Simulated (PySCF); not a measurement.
Screening by computed properties: pick the candidate that meets the target.

Species are written as SMILES; each is one conformer at its optimised geometry, gas phase, non-relativistic unless stated. Electronic properties by PySCF.

Dipoles, sizes and rotational constants follow the conformer. The torsions of the flexible species, by atom-mapped SMILES:
- `[F:1][C:2]([F:3])([F:4])[c:5]1[cH:6][n:7][cH:8][c:9]2[s:10][cH:11][cH:12][c:13]12`: F1–C2–C5–C6 -120°
- `[CH2:1]=[CH:2][C@@H:3]1[CH2:4][C@@:5]12[CH2:6][C@H:7]2[S:8][SiH3:9]`: C1–C2–C3–C4 -144°, C6–C7–S8–Si9 -75°
- `[CH2:1]=[CH:2][CH:3]([CH:4]=[CH2:5])/[CH:6]=[CH:7]/[S:8][SiH3:9]`: C1–C2–C3–C4 -130°, C2–C3–C4–C5 27°, C2–C3–C6–C7 117°, C6–C7–S8–Si9 11°
- `[H]/[N:4]=[CH:3]\[C:2](=[CH2:1])[C:5]([F:6])([F:7])[F:8]`: C1–C2–C3–N4 180°, C1–C2–C5–F6 -1°

The conformers of `OCC[SiH]1[SiH2][SiH2][SiH2][SiH2]1` and `FC(F)(F)CP1CC=CC1` aren't listed.

Question: Wanted: HOMO energy between -7.7 eV and -7.5 eV (PBE0/pcSseg-1) and HOMO–LUMO gap above 6.4 eV (PBE0/pcSseg-1), at GFN2-xTB geometries. Which candidate meets both?
A. `c1c2c(cncc2C(F)(F)F)sc1`
B. `[H]/N=C\C(=C)C(F)(F)F`
C. `C(C=C)(C=C)/C=C/S[SiH3]`
D. `C=C[C@@H]1C[C@@]12C[C@H]2S[SiH3]`
E. `FC(F)(F)CP1CC=CC1`
F. `OCC[SiH]1[SiH2][SiH2][SiH2][SiH2]1`

Answer: F. Computed values:
| species | HOMO energy | HOMO–LUMO gap |
| --- | --- | --- |
| [H]/N=C\C(=C)C(F)(F)F | -7.89 eV | 5.90 eV |
| OCC[SiH]1[SiH2][SiH2][SiH2][SiH2]1 | -7.58 eV | 6.63 eV |
| c1c2c(cncc2C(F)(F)F)sc1 | -7.33 eV | 5.42 eV |
| FC(F)(F)CP1CC=CC1 | -7.18 eV | 7.23 eV |
| C=C[C@@H]1C[C@@]12C[C@H]2S[SiH3] | -6.71 eV | 6.95 eV |
| C(C=C)(C=C)/C=C/S[SiH3] | -6.45 eV | 6.14 eV |

Time and hardware: 6 timed runs behind this (PBE0/pcSseg-1 NMR shielding; inputs of 12 to 22 atoms) needed 64 to 98 s of wall time each (median 81 s), on one thread of various Arm Neoverse and Intel Xeon processors. The hosts were shared with other jobs, which can slow a run.
